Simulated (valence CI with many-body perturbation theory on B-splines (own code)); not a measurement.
Values are calculated unless marked as measured or tabulated.
**Energy levels of Mt102+**

Level of theory: configuration interaction combined with many-body perturbation theory (CI+MBPT): five valence electrons over a frozen Dirac-Fock core [He], a basis of 9 s, 9 p, 8 d, 6 f, 3 g, 1 h functions for each j, with the one-electron correlation potential Σ1 (screened to all orders), the two-electron term Σ2, the three-electron term Σ3, Breit, model QED; selected single and double excitations, second order for the rest, scaled by the run's own slope (own B-spline code, finite nucleus).

The last digits are not significant, and no measured levels were compared; by estimate large intervals hold to a few tenths of a per cent, small ones and those within an open d or f shell to about a per cent. Among the levels kept, up to 2400 cm⁻¹ of a level comes from second order outside the variational space, and about a tenth of that is noise between levels of different J, which matters for small intervals.

Levels 1 to 42 of 42, with energies above the lowest level, (2s^2 2p1/2^2 2p3/2) J=3/2. "Leading %" is the weight of the configuration and term that name the level; weights of strongly mixed levels are sums over their largest components and can fall short, so below about 35 % the name and the second component can differ from the true leading terms, or belong to a minority configuration. In the jj column 3d3/2^4 stands for four electrons in 3d with j = 3/2.

```tsv
No.	Configuration	Term	J	E (× 10³ cm⁻¹)	Leading %	g	Second component	Leading jj
1	2s2.2p3	2P°	3/2	0.00	50	1.256	28 % 2s2.2p3 2D°	2s^2 2p1/2^2 2p3/2 (100 %)
2	2s2.2p3	4S°	3/2	77057	56	1.396	44 % 2s2.2p3 2D°	2s^2 2p1/2 2p3/2^2 (100 %)
3	2s2.2p3	2D°	5/2	77163	100	1.109		2s^2 2p1/2 2p3/2^2 (100 %)
4	2s2.2p3	2P°	1/2	78043	100	0.534		2s^2 2p1/2 2p3/2^2 (100 %)
5	2s.2p4	4P	5/2	82091	68	1.381	32 % 2s.2p4 2D	2s 2p1/2^2 2p3/2^2 (100 %)
6	2s.2p4	2S	1/2	83652	66	1.886	23 % 2s.2p4 4P	2s 2p1/2^2 2p3/2^2 (100 %)
7	2s.2p4	2P	3/2	83678	55	1.128	34 % 2s.2p4 2D	2s 2p1/2^2 2p3/2^2 (100 %)
8	2s2.2p2.3s	4P	1/2	146840	45	1.953	33 % 2s2.2p2.3s 2S	2s^2 2p1/2^2 3s (100 %)
9	2s2.2p2.3p	2P°	1/2	148370	48	0.612	37 % 2s2.2p2.3p 4D°	2s^2 2p1/2^2 3p1/2 (100 %)
10	2s2.2p3	2P°	3/2	155600	50	1.249	28 % 2s2.2p3 2D°	2s^2 2p3/2^3 (99 %)
11	2s.2p4	4P	3/2	159770	88	1.558	8 % 2s.2p4 2D	2s 2p1/2 2p3/2^3 (100 %)
12	2s.2p4	2D	5/2	160070	68	1.231	32 % 2s.2p4 4P	2s 2p1/2 2p3/2^3 (100 %)
13	2s.2p4	2D	3/2	161230	58	0.934	41 % 2s.2p4 2P	2s 2p1/2 2p3/2^3 (100 %)
14	2s.2p4	2P	1/2	161250	66	1.292	34 % 2s.2p4 4P	2s 2p1/2 2p3/2^3 (100 %)
15	2p5	2P°	3/2	166830	99	1.253		2p1/2^2 2p3/2^3 (99 %)
16	2s2.2p2.3p	2P°	3/2	171190	37	1.299	19 % 2s2.2p2.3p 4D°	2s^2 2p1/2^2 3p3/2 (100 %)
17	2s2.2p2.3d	2D	3/2	172320	44	0.763	31 % 2s2.2p2.3d 4F	2s^2 2p1/2^2 3d3/2 (100 %)
18	2s2.2p2.3d	2D	5/2	177050	38	1.168	17 % 2s2.2p2.3d 4D	2s^2 2p1/2^2 3d5/2 (100 %)
19	2s2.2p2.4s	4P	1/2	221940	45	1.975	33 % 2s2.2p2.4s 2S	2s^2 2p1/2^2 4s (100 %)
20	2s2.2p2.4p	2P°	1/2	222530	48	0.637	37 % 2s2.2p2.4p 4D°	2s^2 2p1/2^2 4p1/2 (100 %)
21	2s2.2p2.3s	4P	3/2	224320	88	1.614	9 % 2s2.2p2.3s 2P	2s^2 2p1/2 2p3/2 3s (100 %)
22	2s2.2p2.3s	2D	5/2	224400	66	1.249	34 % 2s2.2p2.3s 4P	2s^2 2p1/2 2p3/2 3s (100 %)
23	2s2.2p2.3s	2P	1/2	224450	67	1.258	33 % 2s2.2p2.3s 4P	2s^2 2p1/2 2p3/2 3s (100 %)
24	2s2.2p2.3s	2D	3/2	224530	64	0.889	36 % 2s2.2p2.3s 2P	2s^2 2p1/2 2p3/2 3s (100 %)
25	2s2.2p2.3p	4P°	1/2	225770	50	1.701	28 % 2s2.2p2.3p 4D°	2s^2 2p1/2 2p3/2 3p1/2 (100 %)
26	2s2.2p2.3p	4D°	3/2	225790	52	1.073	24 % 2s2.2p2.3p 2D°	2s^2 2p1/2 2p3/2 3p1/2 (100 %)
27	2s2.2p2.3p	2F°	5/2	225830	51	0.983	30 % 2s2.2p2.3p 2D°	2s^2 2p1/2 2p3/2 3p1/2 (100 %)
28	2s2.2p2.3p	2P°	3/2	226720	43	1.252	22 % 2s2.2p2.3p 2D°	2s^2 2p1/2 2p3/2 3p1/2 (99 %)
29	2s.2p3.3s	4P°	5/2	228830	50	1.522	23 % 2s.2p3.3s 6S°	2s 2p1/2^2 2p3/2 3s (100 %)
30	2s.2p3.3s	2P°	3/2	229290	35	1.352	21 % 2s.2p3.3s 4S°	2s 2p1/2^2 2p3/2 3s (99 %)
31	2s.2p3.3s	2P°	1/2	230240	44	0.804	28 % 2s.2p3.3s 4D°	2s 2p1/2^2 2p3/2 3s (100 %)
32	2s.2p3.3s	2P°	3/2	230440	41	1.333	20 % 2s.2p3.3s 4S°	2s 2p1/2^2 2p3/2 3s (99 %)
33	2s.2p3.3p	2D	5/2	230440	28	1.255	19 % 2s.2p3.3p 4D	2s 2p1/2^2 2p3/2 3p1/2 (100 %)
34	2s.2p3.3p	4P	3/2	230500	30	1.577	18 % 2s.2p3.3p 6P	2s 2p1/2^2 2p3/2 3p1/2 (100 %)
35	2s.2p3.3p	2D	3/2	231740	36	0.928	20 % 2s.2p3.3p 4F	2s 2p1/2^2 2p3/2 3p1/2 (99 %)
36	2s.2p3.3p	2P	1/2	231740	37	1.248	19 % 2s.2p3.3p 4P	2s 2p1/2^2 2p3/2 3p1/2 (100 %)
37	2s2.2p2.4p	2P°	3/2	231950	36	1.314	19 % 2s2.2p2.4p 4D°	2s^2 2p1/2^2 4p3/2 (99 %)
38	2s2.2p2.4d	2D	3/2	232380	44	0.781	31 % 2s2.2p2.4d 4F	2s^2 2p1/2^2 4d3/2 (99 %)
39	2s2.2p2.4d	2D	5/2	234400	38	1.182	17 % 2s2.2p2.4d 4D	2s^2 2p1/2^2 4d5/2 (100 %)
40	2s2.2p2.4f	2F°	5/2	234570	43	0.838	29 % 2s2.2p2.4f 4G°	2s^2 2p1/2^2 4f5/2 (100 %)
41	2s2.2p2.4f	2F°	7/2	235470	39	1.125	17 % 2s2.2p2.4f 2G°	2s^2 2p1/2^2 4f7/2 (100 %)
42	2s.2p4	4P	1/2	239110	43	1.858	34 % 2s.2p4 2S	2s 2p3/2^4 (100 %)
```

The ionisation energy to 2s2.2p2 3P_0 of the next ion comes out as 38299 eV (NIST: 38300 ± 500 eV (theoretical)). All 42 levels together are meant to be complete up to 239450 × 10³ cm⁻¹.

Cost: the run behind this took 22 s (wall time) on one thread of Arm Neoverse V1. The host was shared, so the time is rough.
